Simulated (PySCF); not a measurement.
Isomers of C4H12AlN, one conformer each. Method: core-valence-separated Tamm–Dancoff BHandHLYP/aug-pcX-1 (pcseg-1 on H, def2-SVPD on Al) in PySCF, non-relativistic, gas phase, PBE0-D3(BJ)/def2-SVP geometry. The energies are unshifted.

P. `CCC[N](C)[AlH2]`
Q. `C=CC[N@@H+](C)[AlH3-]`
R. `C1CC[CH]1[AlH2-][NH3+]`

Main lines, eV (oscillator strength):
1. C K: 282.4 (0.061), 282.6 (0.061), 286.0 (0.010), 286.1 (0.017), 286.2 (0.015); N K: 400.9 (0.025), 401.6 (0.021), 402.4 (0.014), 403.0 (0.008), 403.2 (0.012)
2. C K: 285.1 (0.008), 285.5 (0.012), 285.5 (0.017), 285.6 (0.008), 285.9 (0.004); N K: 398.1 (0.020), 399.8 (0.009), 400.8 (0.005), 401.2 (0.002)
3. C K: 284.1 (0.009), 284.8 (0.006), 285.2 (0.017), 285.2 (0.008), 285.2 (0.010); N K: 400.2 (0.010), 401.4 (0.085), 403.3 (0.013)
Listed: the first five lines at most of each edge with a tenth or more of its strongest line's intensity; roots within 0.03 eV on the same or equivalent atoms are summed. Only the lowest roots were sought, and the top ones are left out.

Which spectrum belongs to which isomer?

1 = Q, 2 = P, 3 = R.
- P: first C line listed at 285.1 eV, hole on the methyl carbon; first N line listed at 398.1 eV, hole on the nitrogen bonded to Al and 2 C.
- Q: first C line listed at 282.4 eV, hole on the terminal =CH2 carbon (1s→π*); first N line listed at 400.9 eV, hole on the nitrogen bonded to Al, 2 C and H.
- R: first C line listed at 284.1 eV, hole on the four-membered-ring carbon; first N line listed at 400.2 eV, hole on the nitrogen bonded to Al and 3 H.

What are the ground-state energies of the isomers at BHandHLYP/aug-pcX-1 (pcseg-1 on H, def2-SVPD on Al), relative to the lowest?

P 0.0, Q 85.5, R 64.0 kJ/mol (electronic energies on these geometries, no dispersion or zero-point terms).

Time and hardware: 3 timed runs behind this (inputs of 18 atoms) took 22 to 40 s of wall time each, on one thread (processor not recorded).
